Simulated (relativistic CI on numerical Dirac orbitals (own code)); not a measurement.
O to Lv: a trend down a group

Calculated at this level of theory: Dirac-Coulomb-Breit CI, KLI orbitals optimised for each configuration, a model potential for QED, valence Slater integrals scaled by 0.85 (own radial code, finite nucleus).

Each species is treated in one configuration, given outside its closed core. Radial values are for the open shell of highest l, unscaled and averaged over j; ζ includes the Breit term. Labels give the leading LS character, summed over repeated terms.

```csv
Ion,Configuration,Its lowest level,LS weight (%),ζ (cm⁻¹),g_J,g√(J(J+1)),⟨r⟩ (bohr),⟨r²⟩ (bohr²)
O,2p⁴,³P2,100,144.6,1.501,3.68,1.243,2.019
S,3p⁴,³P2,100,400.4,1.501,3.68,2.079,5.179
Se,4p⁴,³P2,98,1862,1.493,3.66,2.317,6.326
Te,5p⁴,³P2,93,4089,1.467,3.59,2.697,8.423
Po,6p⁴,?,?,?,?,?,?,?
Lv,7p⁴,³P2,71,38800,1.353,3.31,3.025,10.78
```

**Question.** Fill in the row of Po.

**Answer.** Its lowest level ³P2; LS weight (%) 80; ζ (cm⁻¹) 13180; g_J 1.399; g√(J(J+1)) 3.43; ⟨r⟩ (bohr) 2.835; ⟨r²⟩ (bohr²) 9.3.

ζ grows 268-fold down the group, which carries the coupling from LS towards jj.

Time and hardware: 6 timed runs behind this needed 0.09 to 0.33 s of wall time each (median 0.15 s), on one thread (processor not recorded).
